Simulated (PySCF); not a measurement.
# Spin–spin coupling constants

Cartesian coordinates in Å; atom numbers follow the order of the lines, from 1:
```xyz
17

Cu    1.0052    0.9912    1.9777
C     1.2337    1.1967    3.7390
O     1.3408    1.3012    4.8616
O     0.7877    0.8197    0.2369
C    -0.0269   -0.0135   -0.5220
C    -1.4880    0.1474   -0.0920
C     0.1324    0.3995   -1.9872
C     0.4111   -1.4697   -0.3398
H    -2.1772   -0.4556   -0.7044
H    -1.6041   -0.1625    0.9607
H    -1.7821    1.2053   -0.1702
H    -0.1593    1.4537   -2.1070
H    -0.4816   -0.2166   -2.6626
H     1.1878    0.3067   -2.2834
H     0.2916   -1.7656    0.7161
H     1.4749   -1.5719   -0.6027
H    -0.1742   -2.1667   -0.9606
```

Method: PBE/pcJ-1 (pcSseg-1 on Cu) (without the spin–dipole term)//PBE0-D3(BJ)/def2-SVP, PySCF; isolated molecule, single conformer, non-relativistic. Couplings are averaged over pairs made equivalent by symmetry, fast rotation or ring inversion, so a value needn't be that of the named pair in this geometry, while other rotamers aren't included; one pair stands for each set, and the list holds those of at least 1.5 Hz over up to four bonds, among pairs with at least one C or H atom (others weren't computed).

Isotopes: ¹³C, ¹H, ¹⁷O. Couplings to quadrupolar nuclei such as 17O and 33S are rarely resolved in practice.

```
   pair  bonds  J (Hz)
 C2, O3      1    29.7
 O4, C5      1    25.0
 C5, C6      1    33.3
 C6, H9      1   120.2
 C2, O4      2   -10.1
 O4, C6      2    -3.6
 C5, H9      2    -2.7
 C6, C7      2       ?
H9, H10      2       ?
 O4, H9      3       ?
C6, H12      3     4.0
```

Estimate the withheld couplings, with signs.

## Answers


- ²J(C6,C7) = 5.4 Hz
- ²J(H9,H10) = -11.6 Hz
- ³J(O4,H9) = -3.1 Hz (mean over equivalent pairs that range from -11.0 to -1.1 Hz in this conformer)

Cost: the PBE/pcJ-1 Cu:pcSseg-1 indirect spin-spin coupling run behind this (17 atoms in its input) took 1.8 min of wall time on one thread of Arm Neoverse V1, with a peak memory of 1.3 GiB. The host was shared, so the time is rough.
